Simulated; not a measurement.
Reactions of `CN(C)BS`.

Computed with an electronic-structure code on PBE0-D4/def2-TZVP structures; ΔE is electronic, products minus reactants. CBS: MP2 limit from def2 TZ/QZ plus the TZ coupled-cluster correction, frozen cores. This one scheme is used for every species. One conformer a species, not always the lowest.

(1) Order these by ΔE at CCSD(T)/CBS, lowest first. (Best estimate.)
A. `CN(C)BS` + H₂ → `BN(C)C` + H₂S
B. `CN(C)BS` + NH₃ → `CN(C)BN` + H₂S
C. `CN(C)BS` + SiH₄ → `CN(C)B[SiH3]` + H₂S
D. `CN(C)BS` + `FC(F)(F)O[SiH3]` → `C[SiH2]OC(F)(F)F` + `CNBS`
E. `CN(C)BS` → `CCB(N)S`
F. `CN(C)BS` + `[OH][AlH][Cl]` → `SB[O][AlH][Cl]` + `CNC`
G. `CN(C)BS` + `FC1NCO1` → `CN1COC1F` + `CNBS`

Largest T1 diagnostic: 0.013, for `CN(C)B[SiH3]`.

Answers

(1) E (-22.6 kcal/mol), D (-18.9 kcal/mol), B (-4.9 kcal/mol), G (-2.2 kcal/mol), F (+0.6 kcal/mol), A (+9.2 kcal/mol), C (+18.1 kcal/mol).

Wall-clock times of runs on species here: PBE0-D4/def2-TZVP vibrational analysis (14 runs), 0.15 s to 5 min each. They ran on 2 to 4 threads of various AMD EPYC, Arm Neoverse and Intel Xeon processors (where recorded). Some shared hosts; development build.
